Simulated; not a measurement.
Reactions of CH₉NOSi₂ (`C[SiH2]N[SiH2]O`).

Isolated molecules relaxed with PBE0-D4/def2-TZVP; ΔE leaves out vibrations. CCSD(T)/CBS adds triple-zeta CCSD(T) − MP2 to the extrapolated MP2 energy (def2 sets, frozen cores). This one scheme is used for every species, atoms too. For atomizations the MP2-based limit and the directly extrapolated one differ by several kJ/mol either way, and by 10 to 25 for some Ge, Se and Sn compounds, so smaller differences from it don't rank the levels. No spin–orbit coupling; open shells (•) take unrestricted orbitals. Spin–orbit coupling would lower the free atoms: a little for C, O, Si. For Br outer-core shells are correlated without core-valence functions, so the limit isn't a true one: a few kJ/mol of doubt a bond, and 10 to 20 or more in all where bonds break to atoms. Scalar relativity is left out up to krypton. Each species was taken in one conformer, which may not be the lowest.

```
                                                               reaction  MP2/CBS(def2) (eV)  CCSD(T)/CBS(def2) (eV)
`C[SiH2]N[SiH2]O` + `CBC(N)[SiH3]` → `NC([SiH3])[SiH2]O` + `CBN[SiH2]C`               -0.32                   -0.35
                                  `C[SiH2]N[SiH2]O` → `N[SiH2]OC[SiH3]`                1.93                    1.83
                        `C[SiH2]N[SiH2]O` → C• + 9 H• + N• + O• + 2 Si•               52.18                   51.77
       `C[SiH2]N[SiH2]O` + `C[SiH2]O` → `C[SiH](O)[SiH2]O` + `C[SiH2]N`                1.04                    0.97
      `C[SiH2]N[SiH2]O` + `N=C(Br)CF` → `N=C(Br)[SiH2]O` + `C[SiH2]NCF`                0.97                    0.94
```

Largest T1 diagnostic: 0.012, for Si•.

Wall-clock times of runs on species here (8 to 15 atoms): PBE0-D4/def2-TZVP relaxation (11 runs), 20 to 71 s each; PBE0-D4/def2-TZVP vibrational analysis (7 runs), 79 s to 3.9 min each. They ran on 2 to 4 threads of various AMD EPYC and Arm Neoverse processors (where recorded). Some hosts were shared, so the times are rough. The program was a development build.
